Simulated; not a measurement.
The numbers below are computed, except where a source is named.
All-electron atom: Th III in [Rn] 5f1 6d0.75 7s0.25 (fractional occupations, a model configuration). Level of theory: Dirac Kohn-Sham, PBE, spin-unpolarised, spherical densities, point nucleus; open shells fill j = l - 1/2 first (a radial shooting solver on a logarithmic mesh with Libxc functionals).

Unscreened Slater integrals over Kohn-Sham orbitals (eV). Large and small components are both included. Empty in this configuration: 6d5/2.

F0(5f5/2,5f5/2): 15.274
F2(5f5/2,5f5/2): 7.3782
F4(5f5/2,5f5/2): 4.7254
F0(5f5/2,6d3/2): 10.390
F2(5f5/2,6d3/2): 3.9780
G1(5f5/2,6d3/2): 3.0404
G3(5f5/2,6d3/2): 2.1360
F0(5f5/2,7s1/2): 8.1993
G3(5f5/2,7s1/2): 0.80389
F0(5f5/2,6p3/2): 13.415
F2(5f5/2,6p3/2): 6.2826
G2(5f5/2,6p3/2): 4.7130
G4(5f5/2,6p3/2): 3.3824
F0(5f5/2,6d5/2): 10.091
F2(5f5/2,6d5/2): 3.7533
F4(5f5/2,6d5/2): 2.1244
G1(5f5/2,6d5/2): 2.7417
G3(5f5/2,6d5/2): 1.9496
G5(5f5/2,6d5/2): 1.4398
F0(6d3/2,6d3/2): 8.7395
F2(6d3/2,6d3/2): 4.6700
F0(6d3/2,7s1/2): 7.3878
G2(6d3/2,7s1/2): 2.6764
F0(6d3/2,6p3/2): 10.046
F2(6d3/2,6p3/2): 4.9070
G1(6d3/2,6p3/2): 5.5426
G3(6d3/2,6p3/2): 3.4735
F0(6d3/2,6d5/2): 8.5798
F2(6d3/2,6d5/2): 4.5801
G2(6d3/2,6d5/2): 4.5721
G4(6d3/2,6d5/2): 3.0567
F0(7s1/2,7s1/2): 6.6715
F0(7s1/2,6p3/2): 8.0014
G1(7s1/2,6p3/2): 1.0142
F0(7s1/2,6d5/2): 7.3064
G2(7s1/2,6d5/2): 2.8344
F0(6p3/2,6p3/2): 12.476
F2(6p3/2,6p3/2): 6.8381
F0(6p3/2,6d5/2): 9.7829
F2(6p3/2,6d5/2): 4.6654
G1(6p3/2,6d5/2): 5.0702
G3(6p3/2,6d5/2): 3.1871
F0(6d5/2,6d5/2): 8.4306
F2(6d5/2,6d5/2): 4.5069
F4(6d5/2,6d5/2): 3.0124

The run behind this took 0.22 s (wall time) on one thread (processor not recorded).
